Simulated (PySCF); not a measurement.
## TiSiH7NO4

The system: TiSiH7NO4, a molecule; neutral, singlet. The structure, one conformer, was relaxed in the gas phase by PBE0-D3(BJ)/def2-SVP. No frequency run checks that it is a minimum.

SMILES: N[SiH2][O][Ti]([OH])([OH])[OH]

```xyz
14

O     2.322   -1.681    0.535
Ti    0.587   -1.236    0.564
O     0.323    0.102    1.681
O    -0.408   -2.662    0.977
O     0.036   -0.507   -1.013
Si   -0.464    0.980   -1.517
N    -0.796    1.978   -0.100
H     2.699   -2.560    0.431
H    -0.095    0.898    1.264
H    -1.033   -2.823    1.688
H    -1.707    0.838   -2.327
H     0.607    1.676   -2.286
H    -1.770    2.115    0.158
H    -0.308    2.868   -0.041
```
(Å; atoms numbered from 1)

Shieldings: GIAO PBE0/pcSseg-1. Shifts are against computed references at the same level: H TMS (σ 31.27 ppm), Si TMS (σ 352.0 ppm). Core levels by delta-SCF with SCAN, pcX-2 on the ionised atom and pcseg-1 elsewhere, spin-free X2C (2p3/2 is the spin-free 2p value less a third of a first-order spin-orbit splitting); from the vacuum level, for chosen atoms.

(1) Give the NMR and core-level values of the distinct atoms.

(2) Which of O1, O3, O4, O5 holds its core electrons tightest, and by how much against the loosest?

(3) By CAM-B3LYP/def2-SVPD (TDDFT singlets, Tamm-Dancoff triplets, ionisation by delta-SCF), where does absorption start, and what does vertical ionisation take?

Results:

(1) 
| atoms | bonded to | σ (ppm) | δ (ppm) | core level (eV) |
| --- | --- | --- | --- | --- |
| O1 | 1 Ti + 1 H | 8.9 | - | 1s 537.30 |
| Ti2 | 4 O | -209.1 | - | - |
| O3 | 1 Ti + 1 H | -122.9 | - | 1s 537.01 |
| O4 | 1 Ti + 1 H | 27.3 | - | 1s 537.53 |
| O5 | 1 Si + 1 Ti | 25.4 | - | 1s 536.95 |
| Si6 | 1 N + 1 O + 2 H | 390.3 | -38.3 | 2p3/2 107.52 |
| N7 | 1 Si + 2 H | 234.6 | - | - |
| H8 | 1 O | 24.10 | 7.17 | - |
| H9 | 1 O | 17.88 | 13.39 | - |
| H10 | 1 O | 24.81 | 6.46 | - |
| H11 | 1 Si | 26.25 | 5.01 | - |
| H12 | 1 Si | 26.29 | 4.98 | - |
| H13 | 1 N | 30.20 | 1.07 | - |
| H14 | 1 N | 30.07 | 1.20 | - |

Values are those of this one static structure; atoms that internal rotation interchanges would show their mean in an NMR spectrum.

(2) O4 (bonded to 1 Ti + 1 H), by 0.57 eV over O5 (bonded to 1 Si + 1 Ti).

(3) The first singlet with intensity lies at 6.07 eV (f 0.005); what lies below it is dark. The lowest singlet lies at 5.82 eV (f 0.000), the strongest of the first 6 at 6.25 eV (f 0.028), the lowest triplet at 5.69 eV; vertical ionisation takes 10.71 eV.

Cost: 3 timed runs behind this (inputs of 14 atoms) took 34 s to 8.3 min of wall time each, on one thread of Arm Neoverse V2. Among them: PBE0/pcSseg-1 NMR shielding, 34 s; TDDFT CAM-B3LYP/def2-SVPD, 8.3 min. The times give a sense of scale, and aren't a controlled comparison. The hosts were shared with other jobs.
